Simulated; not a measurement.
Results of a calculation; reference values are marked as such.
Np, configuration [Rn] 5f4.5 6d1 7s1 7p0.5 (fractional occupations, a model configuration). Level of theory: Dirac Kohn-Sham, PBE, spin-unpolarised, spherical densities, finite nucleus; open shells fill j = l - 1/2 first; Fermi nuclear charge, rms radius 5.7436 fm (a radial shooting solver on a logarithmic mesh with Libxc functionals).

Normalised radial functions P(r) = r R(r) (large component), r in bohr:

```
   r/bohr * 7s1/2, o 5f5/2 (the largest magnitude, 0.876, reaches the edge; | marks zero, & curves that meet)
0.0005377                             &
 0.000883                             o*
  0.00145                             o*
   0.0024                             o*
 0.003941                             o*
 0.006472                             o*
  0.01063                             o*
  0.01759                             &
  0.02889                           * o
  0.04744                            *|o
  0.07791                             |* o
    0.129                             | *     o
   0.2118                          *  |            o
   0.3478                             *      o
   0.5711                o            |    *
   0.9453  o                    *     |
    1.552       o                 *   |
    2.549                   o         |            *
    4.186                          o  |               *
    6.929                            o|     *
    11.38                             o*
    18.69                             &
```

7s1/2: eigenvalue -4.174 eV, 6 radial nodes at r = 0.0151, 0.0623, 0.160, 0.350, 0.745, 1.73 bohr, <r> = 4.13 bohr, 90 % of the charge inside 6.08 bohr. 5f5/2: eigenvalue -2.922 eV, 1 radial node at r = 0.426 bohr, <r> = 1.46 bohr, 90 % of the charge inside 2.42 bohr.

The run behind this took 0.21 s on one thread (processor not recorded).
